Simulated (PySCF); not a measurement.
A GIAO shielding run with PySCF 2.14.0 with density-fitted response routines (density fitting, non-relativistic, gas phase) on SMILES CC#C[Si@@H](O)SC[SiH2]C, C₅H₁₂OSSi₂:

```
$ OMP_NUM_THREADS=1 python probes_run.py task.json out

{"job": {"kind": "nmr", "xc": "PBE0", "basis": "pcSseg-1"}, "charge": 0, "multiplicity": 1}
C     -4.101997    -0.892788     0.495140
C     -3.069846     0.037948     0.100531
C     -2.233200     0.837184    -0.239126
Si    -0.839526     1.949490    -0.719151
O     -1.117103     3.512074    -0.392449
S      0.873399     1.309011     0.421514
C      0.889751    -0.454968    -0.052291
Si     2.263355    -1.371222     0.899952
C      3.939694    -0.597077     0.474172
H     -4.726858    -1.139904    -0.363151
H     -4.725854    -0.449372     1.271125
H     -3.652818    -1.808056     0.881358
H     -0.558231     1.907716    -2.144703
H     -0.933518     3.880995     0.467233
H     -0.095111    -0.858819     0.172621
H      1.038665    -0.502401    -1.129479
H      1.985835    -1.263146     2.334970
H      2.200719    -2.777805     0.474339
H      3.956260     0.453401     0.751421
H      4.748147    -1.095723     0.999972
H      4.149314    -0.659596    -0.590454
```

Hardware: 1 thread of an Arm Neoverse V1, shared host. The job also computes population analyses, field gradients.

**Question.** How large is the calculation?

**Answer.** 94 electrons, 234 basis functions and 1283 auxiliary functions.

**Question.** How long does it take, and how much memory does it need?

**Answer.** 62 s of wall time, with 14 SCF cycles and 5 response iterations; peak memory 1.1 GiB. Times on a shared host scatter by some tens of per cent.
